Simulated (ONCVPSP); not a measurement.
## Pseudopotential generation for Cu: ONCV, PBEsol, fully relativistic.

The input file (ONCVPSP 4.0.1):

```
# ATOM AND REFERENCE CONFIGURATION
# atsym  z   nc   nv     iexc    psfile
  Cu 29.00    3    3  -116133      upf
#
#   n    l    f
    1    0    2.00
    2    0    2.00
    2    1    6.00
    3    0    2.00
    3    1    6.00
    3    2   10.00
#
# PSEUDOPOTENTIAL AND OPTIMIZATION
# lmax
    2
#
#   l,   rc,      ep,       ncon, nbas, qcut
    0    0.85    0.00    3    6   18.10
    1    1.15    0.00    4    8   10.40
    2    1.30    0.00    4    8   10.60
#
# LOCAL POTENTIAL
# lloc, lpopt,  rc(5),   dvloc0
    4    4    0.80    0.00
#
# VANDERBILT-KLEINMAN-BYLANDER PROJECTORs
# l, nproj, debl
    0    1    1.10
    1    2    3.70
    2    2    1.30
#
# MODEL CORE CHARGE
# icmod, fcfact, rcfact
    1    0.25    0.00
#
# LOG DERIVATIVE ANALYSIS
# epsh1, epsh2, depsh
   -6.00    5.00    0.04
#
# OUTPUT GRID
# rlmax, drl
    6.00    0.01
#
# TEST CONFIGURATIONS
# ncnf
    4
# nvcnf
#   n    l    f
    4
    3    0    2.00
    3    1    6.00
    3    2   10.00
    4    0    1.00
#
    3
    3    0    2.00
    3    1    6.00
    3    2    9.00
#
    3
    3    0    2.00
    3    1    6.00
    3    2    8.00
#
    4
    3    0    1.00
    3    1    6.00
    3    2   10.00
    4    0    1.00
#
```

Command:

```bash
oncvpspr.x < Cu.dat > Cu.out
```

Resulting log (shortened: citation, most of the input echo, consistency checks and plot data are left out):

```
ONCVPSP  (Optimized Norm-Conservinng Vanderbilt PSeudopotential)
relativistic version 4.0.1

#   n    l    f        energy (Ha)
    1    0    2.00    -3.2520642D+02
    2    0    2.00    -3.9299782D+01
    2    1    6.00    -3.3724653D+01    -3.4476908D+01
    3    0    2.00    -4.5183680D+00
    3    1    6.00    -2.9307247D+00    -3.0253159D+00
    3    2   10.00    -4.9735199D-01    -5.0739778D-01

Reference configufation results
  iterations    33
  all-electron total energy (Ha)   -1.65324502D+03

Begin loop to  construct optimized pseudo wave functions
and semi-local pseudopoentials for all angular momenta

Calculating optimized projector #   1

 for l=   0

    Fraction of norm inside rc  0.734536
    Optimizing pswf for qcut=  18.11 a_B^-1,  ecut= 164.04 Ha
    Residual kinetic energy error=  7.82D-08 Ha
 ERROR pspot:  first pseudo wave function has node,          program will stop
 ERROR pspot: try changing psp parameters for this l
```

The run stopped because the optimised pseudo-wave of the first projector has a node, so the radial equation cannot be inverted for a potential.

The run took about 0.14 s on one core of a shared server CPU.
